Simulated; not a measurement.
W3+, configuration [Xe] 4f13 5d4 (not the ground configuration).

Method: non-relativistic Kohn-Sham, PBE, spin-polarised, spherical densities, point nucleus; open shells are filled with parallel spins first (spin-orbit coupling, left out, can overturn this in heavy ions); relativity is left out, which matters for an element this heavy; computed with a radial shooting solver on a logarithmic mesh with Libxc functionals.

Energy parts (Ry):
total: -30575.9646
kinetic: 30568.1629
electron-nucleus: -72613.7195
Hartree: 12080.2418
exchange-correlation: -610.6498

Orbitals (lengths in bohr, moments of r in powers of bohr; r(max) is where P^2 peaks; r(90%) holds 90 % of the orbital's charge):
orbital  occ.  eigenvalue (Ry)   r(max)   <1/r>  r(90%)      <r^2>
1s up       1        -4688.496  0.01358   73.45  0.0364  0.0005600
1s down     1        -4688.496  0.01358   73.45  0.0364  0.0005600
2s up       1        -773.1395  0.07399   17.23   0.133   0.008768
2s down     1        -773.1174  0.07399   17.23   0.133   0.008767
2p up       3        -741.1767  0.05745   17.26   0.118   0.006483
2p down     3        -741.1606  0.05745   17.26   0.118   0.006483
3s up       1        -178.9363   0.2033   6.623   0.320    0.05498
3s down     1        -178.8726   0.2033   6.624   0.320    0.05496
3p up       3        -164.1267   0.1916   6.573   0.312    0.05085
3p down     3        -164.0681   0.1915   6.575   0.312    0.05083
3d up       5        -136.5173   0.1512   6.496   0.285    0.03956
3d down     5        -136.4680   0.1512   6.497   0.285    0.03954
4s up       1        -38.18462   0.4569   2.865   0.700     0.2690
4s down     1        -38.09016   0.4570   2.864   0.700     0.2691
4p up       3        -31.99030   0.4576   2.774   0.718     0.2786
4p down     3        -31.89542   0.4577   2.773   0.718     0.2787
4d up       5        -20.70429   0.4537   2.580   0.763     0.3017
4d down     5        -20.60634   0.4538   2.579   0.763     0.3017
4f up       7         -5.96501   0.4187   2.172   0.936     0.4049
4f down     6         -5.85533   0.4189   2.175   0.931     0.4015
5s up       1         -7.21605    1.041   1.147    1.64      1.476
5s down     1         -7.01216    1.037   1.155    1.63      1.461
5p up       3         -5.37631    1.116   1.038    1.82      1.781
5p down     3         -5.15531    1.110   1.046    1.82      1.766
5d up       4         -2.58270    1.377  0.7757    2.49      3.151
5d down     0         -2.34674    1.368  0.7723    2.53      3.227

The highest occupied level is 5d up at -35.139 eV. The spin density at the nucleus is -3.467 e/bohr^3 (1s -0.028, 2s -0.386, 3s -1.324, 4s 0.872, 5s -2.601).

Time and hardware: the run behind this took 0.22 s (wall time) on one thread (processor not recorded).
